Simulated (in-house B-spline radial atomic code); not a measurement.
# Relativistic contraction of the 7s shell in 2+ ions

Computed with an all-electron radial atomic-structure program (B-spline basis): non-relativistic Hartree-Fock (point nucleus) and Dirac-Hartree-Fock (finite nucleus), averages of the listed configurations; Dirac values are occupation-weighted means over j unless j is named.

```json
{"ion": "Ac2+", "configuration": "[Rn] 7s1", "<r>(7s) NR (bohr)": "4.226", "<r>(7s) Dirac (bohr)": "3.849", "contraction (%)": "8.9"}
{"ion": "Lr2+", "configuration": "[Rn] 5f14 7s1", "<r>(7s) NR (bohr)": "3.682", "<r>(7s) Dirac (bohr)": "3.113", "contraction (%)": "15.5"}
{"ion": "Rf2+", "configuration": "[Rn] 5f14 7s2", "<r>(7s) NR (bohr)": "3.442", "<r>(7s) Dirac (bohr)": "?", "contraction (%)": "?"}
{"ion": "Db2+", "configuration": "[Rn] 5f14 6d2 7s1", "<r>(7s) NR (bohr)": "3.453", "<r>(7s) Dirac (bohr)": "2.852", "contraction (%)": "17.4"}
{"ion": "Sg2+", "configuration": "[Rn] 5f14 6d3 7s1", "<r>(7s) NR (bohr)": "3.36", "<r>(7s) Dirac (bohr)": "?", "contraction (%)": "?"}
{"ion": "Bh2+", "configuration": "[Rn] 5f14 6d4 7s1", "<r>(7s) NR (bohr)": "3.277", "<r>(7s) Dirac (bohr)": "2.645", "contraction (%)": "19.3"}
{"ion": "Hs2+", "configuration": "[Rn] 5f14 6d5 7s1", "<r>(7s) NR (bohr)": "3.202", "<r>(7s) Dirac (bohr)": "?", "contraction (%)": "?"}
```

(1) What does relativity do to 7s in Rf2+?

(2) What does relativity do to 7s in Sg2+?

(3) What does relativity do to 7s in Hs2+?

(4) Where among these is the contraction largest?

Answers

(1) It contracts to 2.928 bohr, by 14.9 %.

(2) It contracts to 2.744 bohr, by 18.3 %.

(3) It contracts to 2.556 bohr, by 20.2 %.

(4) At Hs2+.

Timing: 14 timed runs behind this needed 0.11 to 2.4 s of wall time each (median 0.98 s), on one thread (processor not recorded).
